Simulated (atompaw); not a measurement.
# Pseudopotential generation for Am: PAW (atompaw), PBE, scalar-relativistic.

The input file (atompaw 4.2.0.5):

```
Am 95
GGA-PBE scalarrelativistic loggrid 2001 logderivrange -10 5 376
7 7 6 5 0 0
7 1 0
6 2 0
5 3 7
0 0 0
c
c
c
c
c
v
v
c
c
c
c
v
v
c
c
v
v
c
v
3
3.00 2.90 2.25 2.65
n
n
n
y
3.15
n
custom polynom vanderbiltortho sinc
4 0 vpsmatchnc
2.25
3.00
2.15
3.00
1.40
3.00
1.75
3.00
PWSCFOUT
UPFDX 0.0125d0 UPFXMIN -7.d0 UPFZMESH 95.d0
END
```

Command:

```bash
atompaw < Am.input > Am.log
```

Output (summary file):

```
Completed calculations for Am (AE)

 Exchange-correlation type: GGA, Perdew-Burke-Ernzerhof

 Radial integration grid is logarithmic
 r0 =   7.3182042E-05 h =   6.9522940E-03   n =      2001 rmax =   8.0000000E+01

 Scalar relativistic calculation

 AEatom converged in  37 iterations
   nz     =  95.00
   delta  =       4.041720710010E-14

 All Electron Orbital energies:
  n  l      occupancy      energy
  1  0      2.0000000E+00 -9.2359435E+03
  2  0      2.0000000E+00 -1.7482439E+03
  3  0      2.0000000E+00 -4.4588372E+02
  4  0      2.0000000E+00 -1.1568396E+02
  5  0      2.0000000E+00 -2.5957852E+01
  6  0      2.0000000E+00 -3.7355376E+00
  7  0      2.0000000E+00 -2.8496264E-01
  2  1      6.0000000E+00 -1.4338174E+03
  3  1      6.0000000E+00 -3.5935156E+02
  4  1      6.0000000E+00 -8.7480535E+01
  5  1      6.0000000E+00 -1.7107888E+01
  6  1      6.0000000E+00 -1.6801415E+00
  7  1      0.0000000E+00 -6.8843620E-02
  3  2      1.0000000E+01 -2.8839006E+02
  4  2      1.0000000E+01 -6.0510246E+01
  5  2      1.0000000E+01 -8.1702435E+00
  6  2      0.0000000E+00 -8.6401198E-02
  4  3      1.4000000E+01 -3.2389659E+01
  5  3      7.0000000E+00 -1.8591945E-01

 Total energy
   Total                    :   -60780.85721123933035

 ---
 Completed calculations for Am (SC)

 Exchange-correlation type: GGA, Perdew-Burke-Ernzerhof

 Radial integration grid is logarithmic
 r0 =   7.3182042E-05 h =   6.9522940E-03   n =      2001 rmax =   8.0000000E+01

 Scalar relativistic calculation

 SCatom converged in   4 iterations
   nz     =  95.00
   delta  =       8.370011843047E-15

 Valence Electron Orbital energies:
  n  l      occupancy      energy
   6  0      2.0000000E+00 -3.7355376E+00
   7  0      2.0000000E+00 -2.8496265E-01
   6  1      6.0000000E+00 -1.6801415E+00
   7  1      0.0000000E+00 -6.8843622E-02
   5  2      1.0000000E+01 -8.1702435E+00
   6  2      0.0000000E+00 -8.6401199E-02
   5  3      7.0000000E+00 -1.8591944E-01

 Total energy
   Total                    :   -60780.85721126855060
   Valence                  :    -1522.55827568546761

 PAW parameters:
       lmax =            3
         rc =    3.0057298732637454
        irc =         1529
   rc_shape =    2.9030389248227224
    rc_vloc =    2.2602339816016732
    rc_core =    2.6521639367253766
   Vloc: VPS match (norm-conservation) with l= 4;e=   0.0000E+00
   Projector type: polynomial pseudization + Vanderbilt ortho.
   Sinc^2 compensation charge shape zeroed at   2.9030E+00

 Number of basis functions     8
 No.   n  nodes  l      Energy         Cp coeff         Occ
  1    6    5    0   -0.3735538E+01  0.1150897E+00  0.2000000E+01
  2    7    6    0   -0.2849627E+00  0.6946648E+01  0.2000000E+01
  3    6    4    1   -0.1680142E+01  0.1157855E+01  0.6000000E+01
  4    7    5    1   -0.6884362E-01  0.8264302E+02  0.0000000E+00
  5    5    2    2   -0.8170244E+01 -0.1128272E+01  0.1000000E+02
  6    6    3    2   -0.8640120E-01  0.1328289E+02  0.0000000E+00
  7    5    1    3   -0.1859194E+00 -0.4998524E+01  0.7000000E+01
  8  999    2    3    0.3150000E+01  0.6921012E+00  0.0000000E+00

 Eigenvalues of overlap operator (in the basis of projectors):
    1        3.35490015E-01
    2        3.38157624E-01
    3        7.09297885E-01
    4        1.75499362E+00
    5        8.00107395E+01
    6        2.10825851E+03
    7        2.23058248E+03
    8        6.59902294E+03

 Orbital leakage outside PAW augmentation regions
   orb  is_core?  %out_of_sphere
   1 0    T           0.00
   2 0    T           0.00
   3 0    T           0.00
   4 0    T           0.00
   5 0    T           0.00
   6 0    F           0.31
   7 0    F          77.09
   2 1    T           0.00
   3 1    T          -0.00
   4 1    T          -0.00
   5 1    T           0.00
   6 1    F           3.54
   7 1    F          96.12
   3 2    T           0.00
   4 2    T           0.00
   5 2    F           0.00
   6 2    F          58.00
   4 3    T           0.00
   5 3    F           3.55

 Summary of PAW energies
   Total valence energy     :  -1522.56160232330376
   Smooth energy            :    -66.22383223246133
   One center               :  -1456.33777009084247
   Smooth kinetic           :    115.84577533020000
   Vloc energy              :   -156.84420540505261
   Smooth exch-corr         :    -27.19010929434822
   One-center xc            :   -973.79232209498525
```

Note: ghost state, extra bound levels that the all-electron valence spectrum of the same l lacks: s at -51.6 eV. A true bound ghost makes a file unfit for plane-wave use.

The run took about 29 s on one core of a shared server CPU.
